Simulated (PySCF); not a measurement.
C₄H₁₂AlClSi. Atoms are numbered in the order given.

```xyz
19

Al     0.8446    -0.0571     0.8372
Cl    -0.2222    -1.0972     2.3854
C      2.6970     0.4266     1.2740
H      3.2240     0.9238     0.4341
H      3.2802    -0.4736     1.5641
H      2.7219     1.1129     2.1481
Si    -0.5182     0.3155    -1.1783
C      0.4362     1.2125    -2.5587
C     -2.0452     1.3474    -0.6979
C     -1.1224    -1.3709    -1.8243
H     -0.2151     1.3602    -3.4462
H      0.7879     2.2106    -2.2264
H      1.3236     0.6311    -2.8825
H     -1.7655     2.3638    -0.3532
H     -2.6126     0.8536     0.1170
H     -2.7230     1.4583    -1.5710
H     -1.6670    -1.9226    -1.0313
H     -0.2814    -2.0071    -2.1678
H     -1.8140    -1.2281    -2.6818
```

Geometry optimised at PBE-D3(BJ)/def2-SVP. The values are those of a single conformer.

The numbers are results of PBE0/def2-SVP run with PySCF, not measurements.

ESP charges are fitted to the potential on shells at 1.4 to 2.0 van der Waals radii. Atomic charges (e):

```
atom  Löwdin    IAO  meta-Löwdin  Mulliken  ESP fit
----  ------  -----  -----------  --------  -------
Al1     0.34   0.74         0.60      0.67      [?]
Cl2    -0.11  -0.37        -0.33     -0.33    -0.32
C3     -0.35  -0.78        -0.60     -0.45      [?]
H4      0.04   0.15         0.11      0.07     0.14
H5      0.05   0.15         0.12      0.08     0.17
H6      0.05   0.15         0.12      0.08     0.17
Si7     0.42   0.68         0.58      0.17     0.55
C8     -0.27  -0.68        -0.53     -0.31      [?]
C9     -0.27  -0.67        -0.52     -0.32      [?]
C10    -0.27  -0.67        -0.52     -0.32      [?]
H11     0.04   0.14         0.11      0.07     0.17
H12     0.04   0.14         0.11      0.07     0.14
H13     0.04   0.14         0.11      0.07     0.14
H14     0.04   0.14         0.11      0.07     0.13
H15     0.04   0.15         0.11      0.08     0.11
H16     0.04   0.14         0.11      0.07     0.15
H17     0.04   0.15         0.11      0.08     0.11
H18     0.04   0.14         0.11      0.07     0.13
H19     0.04   0.14         0.11      0.07     0.16
```

Task: What belongs in the gaps? (An estimate is asked for; the answer gives what the named calculation found.)

Result: 
- Al1, ESP fit: 0.58
- C3, ESP fit: -0.72
- C8, ESP fit: -0.66
- C9, ESP fit: -0.57
- C10, ESP fit: -0.58
